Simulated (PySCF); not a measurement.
PySCF was given this input:
```python
from pyscf import gto, scf, dft

mol = gto.Mole()
mol.atom = '''
    Si    0.04898822   -0.04440833    0.74755493
    Cl    1.15306313    1.37230250   -0.33534043
    Cl   -1.17180085   -1.31550187   -0.28164275
'''
mol.basis = 'cc-pvdz'
mol.spin = 2
mol.verbose = 4
mol.build()

mf = dft.UKS(mol)
mf.xc = 'pbe0'
mf.kernel()
g = mf.nuc_grad_method()
grad = g.kernel()
```

Task: What is the computed HOMO energy (PBE0/cc-pVDZ, gradient (PySCF))?

Result: -5.37 eV

Task: Give the dipole moment at the level PBE0/cc-pVDZ, gradient.

Result: 0.98 D

These values belong to the state on which the SCF converged, which isn't shown to be the lowest.
